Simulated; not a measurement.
Effect of the nuclear size on the curium ion Cm2+, [Rn] 5f8. All-electron calculation, Dirac Kohn-Sham, relativistic LDA (MacDonald-Vosko exchange, VWN5 correlation), spin-unpolarised, spherical densities, finite nucleus; open shells fill j = l - 1/2 first; Fermi nuclear charge, rms radius 5.8153 fm. Program: a radial shooting solver on a logarithmic mesh with Libxc functionals. The rms radius is varied about that value; shifts are against it.

| rms radius (fm) | total energy shift (eV) | density at nucleus (e/bohr^3) | 1s1/2 shift (meV) | 2s1/2 shift (meV) | 5p1/2 shift (meV) | 6s1/2 shift (meV) | 6p1/2 shift (meV) | 5f7/2 shift (meV) | 7s1/2 (empty) shift (meV) |
|---|---|---|---|---|---|---|---|---|---|
| 4.9314 | -150 | 9.433e+06 | -56800 | -9990 | -12.5 | -34.4 | -2.07 | 2.12 | -5.20 |
| 5.3966 | -72.0 | 8.916e+06 | -27300 | -4810 | -6.05 | -16.5 | -0.999 | 1.02 | -2.50 |
| 5.8153 | 0 | 8.509e+06 | 0.000 | 0.000 | 0.000 | 0.000 | 0.000 | 0.000 | 0.000 |
| 6.327 | 90.7 | 8.071e+06 | 34500 | 6060 | 7.65 | 20.8 | 1.26 | -1.29 | 3.15 |
| 6.926 | 200 | 7.626e+06 | 76100 | 13400 | 17.0 | 46.0 | 2.80 | -2.85 | 6.96 |

Slopes of the eigenvalues against <r^2> in GHz/fm^2, as finite differences over the two radii next to the reference (eigenvalue slopes, not the field-shift constants of lines): 1s1/2 1370000, 2s1/2 241000, 5p1/2 304, 6s1/2 828, 6p1/2 50.1, 5f7/2 -51.2, 7s1/2 (empty) 125.

Run times: 5 timed runs behind this took 0.28 to 0.29 s of wall time each (median 0.29 s), on one thread (processor not recorded).
